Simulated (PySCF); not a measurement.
Cartesian coordinates in Å; atom numbers follow the order of the lines, from 1:
```xyz
17

Zr    0.0985   -0.0439    0.0035
N     0.0586   -0.0186    2.3865
C     0.0113   -0.0002    3.5365
C    -0.0478    0.0245    4.9814
H     0.4557    0.9269    5.3566
H     0.4572   -0.8633    5.3878
H    -1.0960    0.0295    5.3121
N     0.0476   -0.0082   -2.3801
C    -0.0128    0.0094   -3.5294
C    -0.0891    0.0303   -4.9736
H    -0.7221   -0.7972   -5.3240
H     0.9186   -0.0830   -5.3980
H    -0.5177    0.9848   -5.3108
F     1.9721   -0.0552    0.5173
F    -1.7897   -0.0637    0.4637
F     0.1102    1.8441   -0.4549
F     0.1166   -1.9168   -0.5143
```

Geometry: PBE0-D3(BJ)/def2-SVP; GIAO shifts from PySCF, gas phase, scalar relativity only through the core potential, averaged over equivalent atoms.

At KT2/pcSseg-1 (def2-TZVP on Zr) (240 basis functions, 100 s wall time on 1 thread of an Intel Xeon Platinum 8259CL, shared host):
```tsv
atoms	δ (ppm)
N2/N8	243.4
C3/C9	110.1
C4/C10	1.6
H5/H6/H7/H11/H12/H13	2.13
F14/F15/F16/F17	144.4
```

Chemical shifts δ = σref − σ; 15N (264.30 ppm) against NH3; TMS for 13C (183.22 ppm) and 1H (31.18 ppm); 19F (138.57 ppm) against CFCl3, all at this level.

Question: Predict the values at PBE0/pcSseg-1 (def2-TZVP on Zr) on the same geometry.

Answer: 
| atoms | δ at PBE0/pcSseg-1 (def2-TZVP on Zr) | change |
| --- | --- | --- |
| N2/N8 | 259.8 | +16.4 |
| C3/C9 | 121.3 | +11.2 |
| C4/C10 | 1.2 | -0.4 |
| H5/H6/H7/H11/H12/H13 | 2.12 | -0.01 |
| F14/F15/F16/F17 | 134.2 | -10.2 |

Chemical shifts δ = σref − σ; 15N (265.67 ppm) against NH3; 13C (184.41 ppm), 1H (31.27 ppm) vs TMS; 19F (177.25 ppm) vs CFCl3, all at this level.

The largest change is at N2/N8 (nitrogen bonded to C, Zr). Cost: 240 basis functions, 110 s wall time on 1 thread of an Intel Xeon Platinum 8259CL, shared host.

Zr is described by an effective core potential, so it has no shielding of its own here; spin–orbit effects on the atoms bonded to it, which can be large, are absent, and the values of these neighbours are rough. Unscaled 19F shifts against computed CFCl3 carry errors that often reach 10 to 50 ppm. Experimental scales use liquid or dissolved standards, which lie at an offset from isolated NH3 (liquid NH3: subtract about 20 ppm). Unscaled 15N shifts of sp2 nitrogen come out 20 to 40 ppm too high even then.
